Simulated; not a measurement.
`BC(=N)CS` + `C#CO` → `BC#C` + `N=C(O)CS`  (formal exchange of groups at a B–C bond)

Computed with an electronic-structure code on PBE0-D4/def2-TZVP structures; ΔE is electronic, products minus reactants. CCSD(T)/CBS is the MP2 limit (def2-TZVPP, def2-QZVPP) plus CCSD(T) − MP2 in def2-TZVPP, frozen cores. This one scheme is used for every species. Each species was taken in one conformer, which may not be the lowest. Close contacts that the SMILES don't draw, and that count in the energies: S···B 2.14 Å in `BC(=N)CS`.

```json
{"level": "CCSD/def2-TZVPP", "ΔE (eV)": "-1.52"}
{"level": "HF/CBS(def2)", "ΔE (eV)": "-1.91"}
```

**Question.** What does CCSD(T)/CBS give? (An estimate is asked.)

**Answer.** Computed: -1.46 eV. The listed levels differ from it by -0.06, -0.45 eV.

Largest T1 diagnostic among the species: 0.014.

In def2-TZVPP, CCSD(T) changes the Hartree–Fock value by +0.45 eV (the triples alone add +0.06 eV) and MP2 changes it by +0.46 eV. From PBE to PBE0 (25 % exact exchange), in def2-TZVPP and without D4, ΔE moves by −0.08 eV.

CCSD(T)/CBS has its own doubt, a few kJ/mol and more with outer-core shells, so smaller differences from it don't rank the levels.

Wall-clock times of runs on species here (5 to 11 atoms): PBE0-D4/def2-TZVPP single point (4 runs), 0.45 to 3.1 s each; CCSD(T)/def2-TZVPP single point (4 runs), 2.7 s to 2.3 min each. They ran on 2 to 4 threads of Arm Neoverse V1 or Arm Neoverse V2 (where recorded). Some hosts were shared with other jobs. The program was a development build.
